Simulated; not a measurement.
A set of 12 reactions (redistribution), with CCSD(T)/CBS values in kJ/mol:

```
                                                                                       reaction      ΔE
                        `[SiH3]/N=C\[SeH]` + `CO[SiH](C)O` → `C[SiH](O)O[SiH3]` + `C/N=C/[SeH]`  -101.1
                              `[SiH3][GeH3]` + `CS[S][GeH3]` → `C[S][GeH3]` + `[SiH3][S][GeH3]`  -110.5
            `[CH3][SbH][CH2]O` + `[OH][Ga]([F])[Cl]` → `[CH3][SbH][OH]` + `O[CH2][Ga]([F])[Cl]`    28.2
                   `C[BH][Al]([OH])[F]` + `FCC[SiH2]Cl` → `[OH][Al]([F])[CH2]CF` + `CB[SiH2]Cl`    -9.7
                        `C=C[Se][GeH3]` + `NB[SiH2][SiH3]` → `[SiH3][Se][GeH3]` + `C=C[SiH2]BN`   -94.8
`F[SiH]1[AlH][SiH2]1` + `C[CH2][Al]([CH3])[OH]` → `C[SiH]1[AlH][SiH2]1` + `C[CH2][Al]([OH])[F]`   -63.7
                     `ClB(Cl)Br` + `C[O][SnH]([OH])[Cl]` → `ClBBr` + `C[O][Sn]([OH])([Cl])[Cl]`   -13.4
            `[SiH3][SiH2][SeH]` + `[OH][AlH][SiH2]O` → `[OH][AlH][SiH2][SeH]` + `O[SiH2][SiH3]`   -10.4
                      `NCO[SiH](O)F` + `O[SiH2]N[SiH2]Cl` → `O[SiH2]N[SiH](O)F` + `NCO[SiH2]Cl`     1.8
                `[NH]=[Nb]([NH2])([NH2])[F]` + `BOCN` → `[NH]=[Nb]([NH2])([NH2])[NH2]` + `BOCF`   117.3
                    `C=C[SiH]([SiH3])[SiH3]` + `B[Se]CF` → `FC[SiH]([SiH3])[SiH3]` + `B[Se]C=C`    11.9
                                          `B[AsH2]` + `CN(C)[SiH3]` → `CN([SiH3])[AsH2]` + `BC`   -19.3
```

Calculated with an electronic-structure code (gas phase, PBE0-D4/def2-TZVP geometries, no zero-point term in ΔE). CCSD(T)/CBS is the MP2 limit (def2-TZVPP, def2-QZVPP) plus CCSD(T) − MP2 in def2-TZVPP, frozen cores. This one scheme is used for every species. Double bonds are as drawn, so ΔE can hold a change between cis and trans. Functionals use def2-TZVPP. B3LYP here is the variant with VWN-RPA as its local correlation; programs differ in this. Elements past krypton have def2 core potentials. For As, Br, Ga, Ge, Nb, Sb, Se, Sn outer-core shells are correlated without core-valence functions, which leaves a few kJ/mol of doubt a bond. Scalar relativity is left out up to krypton. Each species was taken in one conformer, which may not be the lowest. Close contacts that the SMILES don't draw, and that count in the energies: H···Al 1.93 Å in `F[SiH]1[AlH][SiH2]1`.

**Question.** Give the mean, mean absolute and largest difference (level minus CCSD(T)/CBS, kJ/mol) for: r2SCAN-D4, ωB97M-V, B2PLYP, PBE, r2SCAN, PBE0, B3LYP, HF/def2-TZVPP, SCS-MP2/def2-TZVPP, CCSD/def2-TZVPP, CCSD(T)/def2-TZVPP, HF/def2-QZVPP, HF/CBS(def2), MP2/CBS(def2). (An estimate is asked.)

**Answer.** The calculation gave: 
| level | mean | mean absolute | largest |
| --- | --- | --- | --- |
| r2SCAN-D4 | 2.6 | 4.7 | 9.2 |
| ωB97M-V | 0.3 | 2.6 | 6.7 |
| B2PLYP | 0.5 | 2.0 | 4.5 |
| PBE | 5.5 | 8.9 | 20.4 |
| r2SCAN | 2.6 | 4.9 | 9.2 |
| PBE0 | 3.0 | 4.8 | 11.6 |
| B3LYP | 1.1 | 4.3 | -10.5 |
| HF/def2-TZVPP | -5.7 | 6.9 | -19.4 |
| SCS-MP2/def2-TZVPP | -0.8 | 3.5 | 10.3 |
| CCSD/def2-TZVPP | 0.0 | 2.8 | 9.1 |
| CCSD(T)/def2-TZVPP | 1.1 | 2.5 | 9.9 |
| HF/def2-QZVPP | -6.1 | 7.2 | -18.6 |
| HF/CBS(def2) | -6.2 | 7.2 | -18.5 |
| MP2/CBS(def2) | -1.3 | 2.7 | -8.2 |

The largest T1 diagnostic in the set is 0.020, for `[NH]=[Nb]([NH2])([NH2])[F]` (customary mark 0.02).

CCSD(T)/CBS is a level of theory with its own doubt, and the functionals carry their triple-zeta basis error, so these figures describe this set and don't rank the functionals.

Wall-clock times of runs on species here (4 to 15 atoms): PBE0-D4/def2-TZVPP single point (48 runs), 0.8 to 14 s each on 2 to 4 threads, plus one NVIDIA H100 GPU for 7 of the runs; CCSD(T)/def2-QZVPP single point, 6.5 s on one NVIDIA H100 GPU, with 2 threads; B97M-V/def2-TZVPP single point (32 runs), 2.5 to 26 s each on 2 to 4 threads, plus one NVIDIA H100 GPU for one of the runs; MP2/def2-QZVPP single point (47 runs), 3.2 to 48 s each on 2 to 4 threads, plus one NVIDIA H100 GPU for 8 of the runs; PBE0-D4/def2-TZVP relaxation (48 runs), 3.3 s to 3.9 min each on 2 to 4 threads, plus one NVIDIA H100 GPU for 8 of the runs; PBE0-D4/def2-TZVP vibrational analysis (32 runs), 21 s to 6.2 min each on 2 to 4 threads, plus one NVIDIA H100 GPU for one of the runs. They ran on various AMD EPYC, Arm Neoverse and Intel Xeon processors (where recorded). Some hosts and some GPUs were shared, so the times are rough. The program was a development build.
